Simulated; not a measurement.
Results of a calculation; reference values are marked as such.
Species: the seaborgium ion Sg2+. Configuration: [Hg] 5f14 6p5 6d3 7s1 6f1 (not the ground configuration).

Code: a radial shooting solver on a logarithmic mesh with Libxc functionals. Model: Dirac Kohn-Sham, PW91, spin-unpolarised, spherical densities, finite nucleus; open shells are shared between the two j in proportion to 2j + 1; Fermi nuclear charge, rms radius 5.97 fm (estimated from 0.836 A^(1/3) + 0.57 fm).

Energy parts (hartree):
| part | energy |
|---|---|
| total | -40745.3362 |
| kinetic | 54956.8039 |
| electron-nucleus | -109776.5940 |
| Hartree | 14705.1750 |
| exchange-correlation | -630.7211 |

Orbitals (lengths in bohr, moments of r in powers of bohr; r(max) is where P^2 peaks; r(90%) holds 90 % of the orbital's charge):
orbital      occ.  eigenvalue (hartree)  r(90%)       <r^4>    r(max)   <1/r>  small-component weight
1s1/2           2             -6069.325  0.0205   8.827e-08  0.006081   162.6                1.79e-01
2s1/2           2             -1201.756  0.0718  0.00001101   0.03845   42.72                4.35e-02
2p1/2           2             -1167.607  0.0611   5.921e-06   0.02596   42.99                4.40e-02
2p3/2           4             -874.6238  0.0775  0.00001509   0.03692   26.92                3.45e-02
3s1/2           2             -317.3728   0.175   0.0003930    0.1098   15.19                1.52e-02
3p1/2           2             -301.0190   0.167   0.0003217    0.1004   15.16                1.53e-02
3p3/2           4             -231.0836   0.197   0.0006320    0.1218   10.88                1.25e-02
3d3/2           4             -205.4225   0.175   0.0003852   0.09254   10.79                1.24e-02
3d5/2           6             -192.6730   0.183   0.0004605   0.09792   10.07                1.17e-02
4s1/2           2             -88.23675   0.362    0.007492    0.2431   6.496                5.83e-03
4p1/2           2             -80.40877   0.361    0.007321    0.2377   6.404                5.74e-03
4p3/2           4             -60.93584   0.418     0.01318    0.2774   4.944                4.66e-03
4d3/2           4             -48.67212   0.417     0.01279    0.2635   4.774                4.44e-03
4d5/2           6             -45.35294   0.432     0.01483    0.2741   4.522                4.20e-03
4f5/2           6             -29.20611   0.418     0.01285    0.2262   4.298                3.85e-03
4f7/2           8             -28.25373   0.426     0.01377    0.2307   4.203                3.76e-03
5s1/2           2             -22.13202   0.714      0.1149    0.4889   2.979                2.12e-03
5p1/2           2             -18.75915   0.735      0.1287    0.4957   2.872                2.01e-03
5p3/2           4             -13.44961   0.854      0.2341    0.5726   2.305                1.58e-03
5d3/2           4              -8.52496   0.936      0.3340    0.5984   2.092                1.35e-03
5d5/2           6              -7.75315   0.975      0.3939    0.6214   1.988                1.26e-03
5f5/2           6              -2.14405    1.30       1.281    0.6970   1.550                8.09e-04
5f7/2           8              -2.00637    1.34       1.438    0.7114   1.508                7.73e-04
6s1/2           2              -4.28200    1.52       2.374    0.9991   1.275                5.62e-04
6p1/2     1.66667              -3.17715    1.67       3.411     1.063   1.160                4.75e-04
6p3/2     3.33333              -2.21944    2.02       7.218     1.265  0.9226                3.28e-04
6d3/2         1.2              -0.99733    2.78       25.44     1.578  0.6807                1.79e-04
6d5/2         1.8              -0.92169    2.93       31.45     1.663  0.6421                1.60e-04
6f5/2    0.428571              -0.24061    7.49        1280     4.196  0.2449                2.08e-05
6f7/2    0.571429              -0.23894    7.56        1330     4.263  0.2418                2.05e-05
7s1/2           1              -0.95092    3.60       72.94     2.300  0.5054                1.06e-04

The highest occupied level is 6f7/2 at -6.502 eV. The density falls to 0.001 e/bohr^3 at r = 4.61 bohr. Summed over all electrons, <r^2> = 84.03 bohr^2, which gives a Langevin (diamagnetic) susceptibility term of -66.6 x 10^-6 cm^3/mol.

Time and hardware: the run behind this took 0.26 s on one thread (processor not recorded).
